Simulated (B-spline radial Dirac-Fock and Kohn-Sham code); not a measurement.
**Electron momentum distribution of Fr⁵¹⁺: Compton profiles**

System: the Fr⁵¹⁺ ion, configuration [Ar] 3d10 4s2 4p6.

The computed values come from a B-spline atomic structure program: the impulse approximation on configuration-average Dirac-Fock orbitals. pz is in atomic units of momentum; subshell profiles are per electron, for a selection of subshells; open shells are spread over both j values by their weights.

| pz | J total | J 2p1/2 | J 3d3/2 | J 4s1/2 | J 4p3/2 |
| --- | --- | --- | --- | --- | --- |
| 2.7 | 1.294 | 0.0140 | 0.0255 | 0.0661 | 0.0677 |
| 3.6 | 1.203 | 0.0140 | 0.0255 | 0.0465 | 0.0610 |
| 4.9 | 1.049 | 0.0139 | 0.0255 | 0.0258 | 0.0459 |
| 6.5 | 0.8676 | 0.0139 | 0.0252 | 0.0155 | 0.0260 |
| 8.8 | 0.6858 | 0.0138 | 0.0244 | 0.0142 | 0.0101 |
| 12 | 0.5310 | 0.0135 | 0.0215 | 0.00936 | 0.00737 |
| 16 | 0.3677 | 0.0127 | 0.0159 | 0.00274 | 0.00514 |
| 22 | 0.2027 | 0.0108 | 0.00802 | 0.00159 | 0.00115 |
| 29 | 0.1120 | 0.00807 | 0.00305 | 0.00102 | 0.000532 |

Q: What is the peak value J(0), and which subshell contributes most to it?

A: J(0) = 1.417. The 4p3/2 subshell gives the largest part, 20 %.

Mean momentum ⟨p⟩ by subshell (a.u.): 1s1/2 100, 2s1/2 35.8, 2p1/2 46.6, 2p3/2 38.8, 3s1/2 18.3, 3p1/2 21.7, 3p3/2 19.4, 3d3/2 23.2, 3d5/2 22.4, 4s1/2 11.2, 4p1/2 12.5, 4p3/2 11.7.
